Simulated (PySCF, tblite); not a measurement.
Isomers of C3H11NSi2. Computed values, GFN2-xTB/tblite, gas phase, harmonic and unscaled. The method is semi-empirical: single wavenumbers can be off by several per cent or more. Modes of hydrogen on silicon can be 10 to 20 % off. One conformer each.

Electronic energies: PBE0/pcSseg-1 single points on the GFN2-xTB geometries (PySCF, gas phase).

| SMILES | electronic energy, lowest = 0 (kcal/mol) |
| --- | --- |
| [SiH3]C[Si@@H]1CCN1 | 29.5 |
| C[Si@H]1CN[SiH2]C1 | 6.9 |
| CN[SiH]1C[SiH2]C1 | 18.8 |
| N[SiH2][SiH2]C1CC1 | 40.4 |
| N[Si@@H]([SiH3])C1CC1 | 37.4 |
| C[Si]1(N)C[SiH2]C1 | 0.0 |
| NC[SiH]1C[SiH2]C1 | 32.8 |
| [H]/N=C\[C@@H]([SiH3])C[SiH3] | 57.6 |

Task: How do GFN2-xTB zero-point energies change the relative energies?

Result: 
```json
{"SMILES": "C[Si]1(N)C[SiH2]C1", "ZPE (kcal/mol)": "82.8", "of it from modes above 1550 cm⁻¹": "46.7", "electronic (kcal/mol)": "0.0", "with ZPE, lowest = 0 (kcal/mol)": "0.0", "lowest mode (cm⁻¹)": "44", "rings": "1"}
{"SMILES": "C[Si@H]1CN[SiH2]C1", "ZPE (kcal/mol)": "82.5", "of it from modes above 1550 cm⁻¹": "44.2", "electronic (kcal/mol)": "6.9", "with ZPE, lowest = 0 (kcal/mol)": "6.6", "lowest mode (cm⁻¹)": "31", "rings": "1"}
{"SMILES": "CN[SiH]1C[SiH2]C1", "ZPE (kcal/mol)": "82.2", "of it from modes above 1550 cm⁻¹": "44.4", "electronic (kcal/mol)": "18.8", "with ZPE, lowest = 0 (kcal/mol)": "18.2", "lowest mode (cm⁻¹)": "40", "rings": "1"}
{"SMILES": "[SiH3]C[Si@@H]1CCN1", "ZPE (kcal/mol)": "81.2", "of it from modes above 1550 cm⁻¹": "43.1", "electronic (kcal/mol)": "29.5", "with ZPE, lowest = 0 (kcal/mol)": "27.8", "lowest mode (cm⁻¹)": "39", "rings": "1"}
{"SMILES": "NC[SiH]1C[SiH2]C1", "ZPE (kcal/mol)": "82.2", "of it from modes above 1550 cm⁻¹": "47.0", "electronic (kcal/mol)": "32.8", "with ZPE, lowest = 0 (kcal/mol)": "32.2", "lowest mode (cm⁻¹)": "44", "rings": "1"}
{"SMILES": "N[Si@@H]([SiH3])C1CC1", "ZPE (kcal/mol)": "80.6", "of it from modes above 1550 cm⁻¹": "44.4", "electronic (kcal/mol)": "37.4", "with ZPE, lowest = 0 (kcal/mol)": "35.2", "lowest mode (cm⁻¹)": "14i", "rings": "1"}
{"SMILES": "N[SiH2][SiH2]C1CC1", "ZPE (kcal/mol)": "80.9", "of it from modes above 1550 cm⁻¹": "44.2", "electronic (kcal/mol)": "40.4", "with ZPE, lowest = 0 (kcal/mol)": "38.4", "lowest mode (cm⁻¹)": "25", "rings": "1"}
{"SMILES": "[H]/N=C\\[C@@H]([SiH3])C[SiH3]", "ZPE (kcal/mol)": "77.4", "of it from modes above 1550 cm⁻¹": "43.6", "electronic (kcal/mol)": "57.6", "with ZPE, lowest = 0 (kcal/mol)": "52.2", "lowest mode (cm⁻¹)": "66", "rings": "0"}
```

The zero-point energies span 5.4 kcal/mol, from `[H]/N=C\[C@@H]([SiH3])C[SiH3]` to `C[Si]1(N)C[SiH2]C1`. Slightly imaginary modes are left out of the zero-point energy: `N[Si@@H]([SiH3])C1CC1` 14.1i cm⁻¹. The order is unchanged.

Task: And how do the electronic energies of GFN2-xTB itself compare?

Result: `C[Si]1(N)C[SiH2]C1` 20.3; `C[Si@H]1CN[SiH2]C1` 0.0; `CN[SiH]1C[SiH2]C1` 16.0; `[SiH3]C[Si@@H]1CCN1` 8.2; `NC[SiH]1C[SiH2]C1` 41.6; `N[Si@@H]([SiH3])C1CC1` 16.9; `N[SiH2][SiH2]C1CC1` 16.0; `[H]/N=C\[C@@H]([SiH3])C[SiH3]` 22.3 kcal/mol, lowest = 0. Against the energies above, taken from the same isomer `C[Si]1(N)C[SiH2]C1`, the largest difference is 55.6 kcal/mol.

Task: What do entropy and thermal enthalpy add at 298.15 K and 1 bar (rigid rotor, harmonic oscillator, one conformer each)?

Result: 
```json
{"SMILES": "C[Si]1(N)C[SiH2]C1", "point group": "C1", "symmetry number": "1", "S (cal/(mol K))": "95.8", "H − H(0) (kcal/mol)": "6.85", "ZPE + H − H(0) − TS (kcal/mol)": "61.1"}
{"SMILES": "C[Si@H]1CN[SiH2]C1", "point group": "C1", "symmetry number": "1", "S (cal/(mol K))": "93.1", "H − H(0) (kcal/mol)": "6.32", "ZPE + H − H(0) − TS (kcal/mol)": "61.1"}
{"SMILES": "CN[SiH]1C[SiH2]C1", "point group": "C1", "symmetry number": "1", "S (cal/(mol K))": "94.2", "H − H(0) (kcal/mol)": "6.49", "ZPE + H − H(0) − TS (kcal/mol)": "60.6"}
{"SMILES": "[SiH3]C[Si@@H]1CCN1", "point group": "C1", "symmetry number": "1", "S (cal/(mol K))": "94.2", "H − H(0) (kcal/mol)": "6.39", "ZPE + H − H(0) − TS (kcal/mol)": "59.5"}
{"SMILES": "NC[SiH]1C[SiH2]C1", "point group": "C1", "symmetry number": "1", "S (cal/(mol K))": "93.5", "H − H(0) (kcal/mol)": "6.42", "ZPE + H − H(0) − TS (kcal/mol)": "60.7"}
{"SMILES": "[H]/N=C\\[C@@H]([SiH3])C[SiH3]", "point group": "C1", "symmetry number": "1", "S (cal/(mol K))": "97.0", "H − H(0) (kcal/mol)": "6.86", "ZPE + H − H(0) − TS (kcal/mol)": "55.4"}
```

Not tabulated: `N[Si@@H]([SiH3])C1CC1` (lowest mode only 14i cm⁻¹); `N[SiH2][SiH2]C1CC1` (lowest mode only 25 cm⁻¹).

Wall time of the runs with 17 atoms in the input, where recorded: PBE0/pcSseg-1 NMR shielding in PySCF (8 runs), 19 to 90 s each. They ran on one thread of various Arm Neoverse and Intel Xeon processors (where recorded). Some hosts were shared with other jobs, which can slow a run.
